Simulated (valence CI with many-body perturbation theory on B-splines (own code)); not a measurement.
# Pa⁸⁶⁺: fill in the table

Method: valence CI with perturbative core correlation (CI+MBPT): three valence electrons over a frozen Dirac-Fock core [He], radial functions for each j: 11 s, 11 p, 9 d, 7 f, 5 g, 2 h, 1 i, with the one-electron correlation potential Σ1 (screened to all orders), the two-electron term Σ2, the three-electron term Σ3, Breit, model QED; selected single and double excitations, second order for the rest (own B-spline code, finite nucleus).

No measured spectrum was set against this ion. As an estimate, large intervals hold to a few tenths of a per cent, small ones and those within an open d or f shell to about a per cent.

```tsv
Level	E (eV)
(2s^2 2p1/2) J=1/2	0.0
(2s 2p1/2^2) J=1/2	?
(2s^2 2p3/2) J=3/2	3873.7
(2s 2p1/2 2p3/2) J=3/2 [a]	4156.2
(2s 2p1/2 2p3/2) J=5/2	4199.3
(2s 2p1/2 2p3/2) J=3/2 [b]	4302.3
(2s 2p1/2 2p3/2) J=1/2	4302.5
(2p1/2^2 2p3/2) J=3/2	4708.3
(2s 2p3/2^2) J=5/2	?
(2s 2p3/2^2) J=1/2	8195.4
(2s 2p3/2^2) J=3/2	?
(2p1/2 2p3/2^2) J=3/2	8513.0
(2p1/2 2p3/2^2) J=5/2	8533.6
(2p1/2 2p3/2^2) J=1/2	8614.4
(2p3/2^3) J=3/2	12445.8
(2s^2 3s) J=1/2	17552.0
(2s^2 3p1/2) J=1/2	17678.4
(2s 2p1/2 3s) J=1/2 [a]	?
(2s 2p1/2 3s) J=3/2	?
(2s 2p1/2 3s) J=1/2 [b]	?
```

Levels are named by their leading jj configuration (3d3/2^4 stands for four electrons in 3d with j = 3/2), which in mixed levels can hold well under half, so a name can repeat and another be missing. Letters in brackets count levels of one name in rising energy.

(1) The levels stand in rising order. What does the calculation give for the missing energies?

## Answers

(1) (2s 2p1/2^2) J=1/2 397.3; (2s 2p3/2^2) J=5/2 8048.3; (2s 2p3/2^2) J=3/2 8195.9; (2s 2p1/2 3s) J=1/2 [a] 17818.7; (2s 2p1/2 3s) J=3/2 17851.9; (2s 2p1/2 3s) J=1/2 [b] 17897.9.

Cost: the calculation behind this took 5.2 min (wall time) on one thread of AMD EPYC 7R43 (Zen 3). The host was shared with other jobs.
